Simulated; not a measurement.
A set of 12 reactions (ligand exchange), with CCSD(T)/CBS values in kJ/mol:

| reaction | ΔE |
| --- | --- |
| `[SiH3][CH2][AlH][SiH3]` + `[OH][In]([SH])[O][SiH3]` → `[SiH3][O][In]([SH])[O][SiH3]` + `[AlH2][CH2][SiH3]` | -97.6 |
| `CN([SiH2]Cl)[SiH2]Cl` + `O[SiH](Cl)Cl` → `Cl[SiH2]O[SiH](Cl)Cl` + `CN[SiH2]Cl` | -48.6 |
| `[AlH2][O]C[SiH2][SiH3]` + `SBS` → `[AlH2][S]BS` + `OC[SiH2][SiH3]` | 35.4 |
| `[SiH3]NCS` + `C=CCO` → `C=CCO[SiH3]` + `NCS` | -33.4 |
| `OB(F)[SiH2][SiH3]` + CH₃SH → `CS[SiH2][SiH3]` + `OBF` | -76.8 |
| `[BH2][Al]1[CH2][NH]1` + `FC([SiH3])S` → `BSC(F)[SiH3]` + `[CH2]1[NH][AlH]1` | -116.3 |
| `FCS[SiH3]` + `CC#CS` → `CC#CS[SiH3]` + `FCS` | -7.2 |
| `[CH3][GeH]([Cl])[SeH]` + NH₃ → `[CH3][GeH]([NH2])[Cl]` + H₂Se | 46.0 |
| `OB(F)[SiH2][SiH3]` + `O[SiH2]F` → `F[SiH2]O[SiH2][SiH3]` + `OBF` | -114.9 |
| `C[SiH2][NH][AlH2]` + `N[SiH2]O[SiH3]` → `[AlH2][NH][SiH2]O[SiH3]` + `C[SiH2]N` | 3.0 |
| `F[SiH2]B1CO[SiH2]1` + `OBS` → `F[SiH2]OBS` + `B1CO[SiH2]1` | -120.2 |
| `C[SiH2]OB(N)F` + HCl → `C[SiH2]Cl` + `NB(O)F` | 4.6 |

Computed with an electronic-structure code on PBE0-D4/def2-TZVP structures; ΔE is electronic, products minus reactants. CCSD(T)/CBS adds triple-zeta CCSD(T) − MP2 to the extrapolated MP2 energy (def2 sets, frozen cores). This one scheme is used for every species. DFT in def2-TZVPP. B3LYP here is the variant with VWN-RPA as its local correlation; programs differ in this. Elements past krypton have def2 core potentials. For Ge, In, Se outer-core shells are correlated without core-valence functions, which leaves a few kJ/mol of doubt a bond. Scalar relativity is left out up to krypton. One conformer a species, not always the lowest.

Give the mean, mean absolute and largest difference (level minus CCSD(T)/CBS, kJ/mol) for: PBE-D4, r2SCAN-D4, PBE0-D4, ωB97X-V, ωB97M-V, PBE, r2SCAN, PBE0, B3LYP, SCS-MP2/def2-TZVPP, CCSD/def2-TZVPP, CCSD(T)/def2-TZVPP, HF/def2-QZVPP, MP2/CBS(def2). (Estimate.)

Computed: 
```
             level  mean  mean absolute  largest
            PBE-D4   8.0           10.6     30.2
         r2SCAN-D4   2.3            3.0      8.6
           PBE0-D4   4.7            7.1     19.2
           ωB97X-V   1.1            2.3      5.5
           ωB97M-V  -0.2            1.7      4.3
               PBE   8.4           11.2     33.1
            r2SCAN   2.3            3.3      9.5
              PBE0   5.0            7.6     21.8
             B3LYP   1.4            3.6      9.3
SCS-MP2/def2-TZVPP  -2.9            4.7    -13.3
   CCSD/def2-TZVPP   0.2            3.1      6.1
CCSD(T)/def2-TZVPP   1.0            1.8      4.3
     HF/def2-QZVPP  -8.2           12.9    -30.9
     MP2/CBS(def2)  -3.5            4.7    -11.0
```

The largest T1 diagnostic in the set is 0.016, for `[BH2][Al]1[CH2][NH]1` (customary mark 0.02).

CCSD(T)/CBS is a level of theory with its own doubt, and the functionals carry their triple-zeta basis error, so these figures describe this set and don't rank the functionals.

Wall times of runs on species here (2 to 14 atoms): PBE-D4/def2-TZVPP single point (46 runs), 0.25 to 8.5 s each on 2 to 4 threads, plus one NVIDIA H100 GPU for 4 of the runs; r2SCAN-D4/def2-TZVPP single point (46 runs), 0.6 to 11 s each on 2 to 4 threads, plus one NVIDIA H100 GPU for 4 of the runs; wB97X-V/def2-TZVPP single point (46 runs), 0.6 to 16 s each on 2 to 4 threads, plus one NVIDIA H100 GPU for 4 of the runs; CCSD(T)/def2-QZVPP single point (6 runs), 0.95 s to 1.9 min each on 2 to 4 threads, plus one NVIDIA H100 GPU for one of the runs; PBE0-D4/def2-TZVP relaxation (46 runs), 0.65 s to 2.5 min each on 2 to 4 threads, plus one NVIDIA H100 GPU for 4 of the runs; PBE0-D4/def2-TZVP vibrational analysis (31 runs), 1.5 s to 3.5 min each on 2 to 4 threads. They ran on various AMD EPYC, Arm Neoverse and Intel Xeon processors (where recorded). Some hosts and some GPUs were shared, and the program was a development build.
